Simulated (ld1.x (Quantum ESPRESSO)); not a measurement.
Results of a calculation; reference values are marked as such.
## Hardness and transferability of assorted potentials

Generated with ld1.x 7.5 (TM, RRKJ, ultrasoft, PAW), atompaw 4.2 or ONCVPSP 4.0.1. The cutoff is in Ry: for ld1.x and atompaw files where the sum of valence levels is converged to 10 mRy in a Bessel basis, for ONCV files where the hardest occupied wave has 1 mHa per electron of residual kinetic energy. The error is the largest all-electron minus pseudo excitation energy over each file’s own four to seven test configurations (ionisations up to +4, promotions, holes and added fractions of an electron), all of which were solved. The labels leave out finer settings (local radius, basis sizes, second energies), which also bear on the numbers. Spin-polarised tests are not counted. The rows are a selection from randomly drawn settings: files with unsolved tests, undetermined cutoffs or missed reference levels are left out.

A true bound ghost makes a file unfit for plane-wave use even where its test errors are small: the radial tests pick states by their node count and pass the ghost by.

```csv
element,potential,cutoff (Ry),largest error (meV),bound ghosts
Mg,"TM, PBE, fully relativistic, rc 2.05/2.80/2.75 (spd), local smoothed, core correction no, reference 3s1.75 3p0.25",6,+100,none
P,"TM, PBEsol, scalar-relativistic, rc 1.25/1.35 (sp), local s, core correction yes, reference 3s1.75 3p3.25",55,+63,none
Cl,"PAW, LDA (PZ), non-relativistic, rc 1.10/1.30 (sp), local smoothed, core correction yes, reference 3s2 3p4.75",35,-94,s
Sn,"TM semilocal, PBE, scalar-relativistic, rc 2.00/2.70/1.55 (spd), local d, core correction no, reference 4d10 5s2 5p1.5",90,-147,none
Bi,"TM, PBE, scalar-relativistic, rc 1.66/2.00/1.14 (spd), local smoothed, core correction yes, reference 5d10 6s2 6p3",90,-81,"s, p"
```

Problem. Fill in the row for F: ultrasoft, PBEsol, scalar-relativistic, rc 0.80/1.50 (sp), local smoothed, core correction yes, reference 2s2 2p5.

Solution. cutoff 35 Ry, largest error +1180 meV, bound ghosts: none.

Problem. Fill in the row for Fr: TM, PBE, fully relativistic, rc 3.15/2.50/3.45 (spd), local smoothed, core correction yes, reference 6p6 7s1 7p0.

Solution. cutoff 18 Ry, largest error +3.7 meV, bound ghosts: s.

Run times: 7 timed runs behind this took 0.89 to 2.6 s of wall time each (median 1.6 s), on one thread (processor not recorded).
